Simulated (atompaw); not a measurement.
## osmium (Os): PAW (atompaw) pseudisation with PBE, scalar-relativistic reference atom.

The input file (atompaw 4.2.0.5):

```
Os 76
GGA-PBE scalarrelativistic loggrid 2001 logderivrange -9 5 351
6 6 5 4 0 0
6 0 1
6 1 0
5 2 7
0 0 0
c
c
c
c
v
v
c
c
c
v
v
c
c
v
c
2
2.35 1.90 2.25 1.45
n
n
y
0.15
n
custom rrkj vanderbiltortho besselshape
3 1 ultrasoft
1.60
1.80
1.80
2.35
2.35
1.95
PWSCFOUT
UPFDX 0.0125d0 UPFXMIN -7.d0 UPFZMESH 76.d0
END
```

Command:

```bash
atompaw < Os.input > Os.log
```

Output (summary file):

```
Completed calculations for Os (AE)

 Exchange-correlation type: GGA, Perdew-Burke-Ernzerhof

 Radial integration grid is logarithmic
 r0 =   9.0108695E-05 h =   6.8482608E-03   n =      2001 rmax =   8.0000000E+01

 Scalar relativistic calculation

 AEatom converged in  38 iterations
   nz     =  76.00
   delta  =       2.841987206112E-15

 All Electron Orbital energies:
  n  l      occupancy      energy
  1  0      2.0000000E+00 -5.4299734E+03
  2  0      2.0000000E+00 -9.4551730E+02
  3  0      2.0000000E+00 -2.1989900E+02
  4  0      2.0000000E+00 -4.6266158E+01
  5  0      2.0000000E+00 -6.5552873E+00
  6  0      1.0000000E+00 -3.9915075E-01
  2  1      6.0000000E+00 -8.2317859E+02
  3  1      6.0000000E+00 -1.8398417E+02
  4  1      6.0000000E+00 -3.4488833E+01
  5  1      6.0000000E+00 -3.5744116E+00
  6  1      0.0000000E+00 -7.2619698E-02
  3  2      1.0000000E+01 -1.4389702E+02
  4  2      1.0000000E+01 -1.9875447E+01
  5  2      7.0000000E+00 -3.4577370E-01
  4  3      1.4000000E+01 -3.6412480E+00

 Total energy
   Total                    :   -34507.68391860875272

 ---
 Completed calculations for Os (SC)

 Exchange-correlation type: GGA, Perdew-Burke-Ernzerhof

 Radial integration grid is logarithmic
 r0 =   9.0108695E-05 h =   6.8482608E-03   n =      2001 rmax =   8.0000000E+01

 Scalar relativistic calculation

 SCatom converged in   4 iterations
   nz     =  76.00
   delta  =       1.340043248057E-15

 Valence Electron Orbital energies:
  n  l      occupancy      energy
   5  0      2.0000000E+00 -6.5552873E+00
   6  0      1.0000000E+00 -3.9915075E-01
   5  1      6.0000000E+00 -3.5744116E+00
   6  1      0.0000000E+00 -7.2619696E-02
   5  2      7.0000000E+00 -3.4577370E-01

 Total energy
   Total                    :   -34507.68391859137773
   Valence                  :     -832.61468411963369

 PAW parameters:
       lmax =            2
         rc =    2.3516921180862398
        irc =         1486
   rc_shape =    1.9018554669875338
    rc_vloc =    2.2570168131132249
    rc_core =    1.4560587420462585
   Vloc: Non norm-conserving form with l= 3;e=   1.0000E+00
   Projector type: RRKJ pseudization + Vanderbilt ortho.
   Bessel compensation charge shape zeroed at   1.9019E+00

 Number of basis functions     6
 No.   n  nodes  l      Energy         Cp coeff         Occ
  1    5    4    0   -0.6555287E+01  0.3066272E+00  0.2000000E+01
  2    6    5    0   -0.3991508E+00 -0.3468155E+01  0.1000000E+01
  3    5    3    1   -0.3574412E+01 -0.4985774E+00  0.6000000E+01
  4    6    4    1   -0.7261970E-01  0.2140226E+02  0.0000000E+00
  5    5    2    2   -0.3457737E+00 -0.1075776E+02  0.7000000E+01
  6  999    3    2    0.1500000E+00 -0.2609825E+00  0.0000000E+00

 Eigenvalues of overlap operator (in the basis of projectors):
    1        2.75830858E-02
    2        8.02787624E-02
    3        6.16834021E-01
    4        1.31022933E+01
    5        4.79995666E+01
    6        2.76984754E+02

 Orbital leakage outside PAW augmentation regions
   orb  is_core?  %out_of_sphere
   1 0    T           0.00
   2 0    T           0.00
   3 0    T           0.00
   4 0    T           0.00
   5 0    F           0.17
   6 0    F          72.36
   2 1    T           0.00
   3 1    T           0.00
   4 1    T           0.00
   5 1    F           1.18
   6 1    F          94.51
   3 2    T           0.00
   4 2    T           0.00
   5 2    F          24.00
   4 3    T           0.02

 Summary of PAW energies
   Total valence energy     :   -832.61469473042655
   Smooth energy            :     88.59787868466358
   One center               :   -921.21257341509011
   Smooth kinetic           :     52.64363159387346
   Vloc energy              :     30.69902614435868
   Smooth exch-corr         :    -23.11477937339523
   One-center xc            :   -653.44125924552543
```

The run took about 18 s on one core of a shared server CPU.
